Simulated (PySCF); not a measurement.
## Predicted spectroscopic data

- shielding tensors at PBE0/pcSseg-1 (GIAO)
- geometry from GFN2-xTB
- code: PySCF 2.14
- one computed conformer, one averaged value for each set of equivalent atoms, no solvent model, no relativistic terms

δ = σ(ref) − σ, references computed at the same level: TMS for 1H (31.72 ppm), 13C (186.93 ppm). Splittings of carbon signals by F and P are missing where no couplings were computed. Where no couplings were computed, multiplicities follow the n + 1 count of equivalent neighbours, and m marks all less simple cases (inequivalent or close neighbours, rings, F or P nearby). Shifts are as computed. Against solution values, carbons near 30 ppm lie about +3 ppm off and those near 130 ppm about +5 ppm; carbons on Cl a further +6 ppm. Of 1309 compounds with measured shifts, 239 miss one by over three times the rms of a fit or turn the order of signals round; such compounds aren't used in these exercises. Carbons bonded to Cl come out too deshielded.

**1.** SMILES [SiH3]O[Si@@H](C)[Si@@H](C)P, C$_{2}$H$_{13}$OPSi$_{3}$. 1H NMR (400 MHz, computed): δ 5.59 (m, 1H), 5.10 (s, 3H), 4.34 (m, 1H), 0.94 (m, 2H), 0.48 (m, 3H), 0.41 (d, 3H). 13C{1H} NMR (computed): δ 2.6 (CH3), 0.5 (CH3).

**2.** SMILES ClC([C@H]1[C@](C=O)([SiH3])C1)(Cl)Cl, C$_{5}$H$_{7}$Cl$_{3}$OSi. 1H NMR (400 MHz, computed): δ 10.14 (s, 1H), 3.97 (s, 3H), 2.31 (m, 1H), 1.95 (m, 1H), 1.23 (m, 1H). 13C{1H} NMR (computed): δ 205.7, 124.0, 50.7, 28.7, 17.9.

Run times: of two timed runs behind this (PBE0/pcSseg-1 NMR shielding; inputs of 17 to 20 atoms), the shorter needed 50 s of wall time and the longer 2.2 min, on one thread of Arm Neoverse V2 or Intel Xeon at 2.5 GHz. The hosts were shared with other jobs.
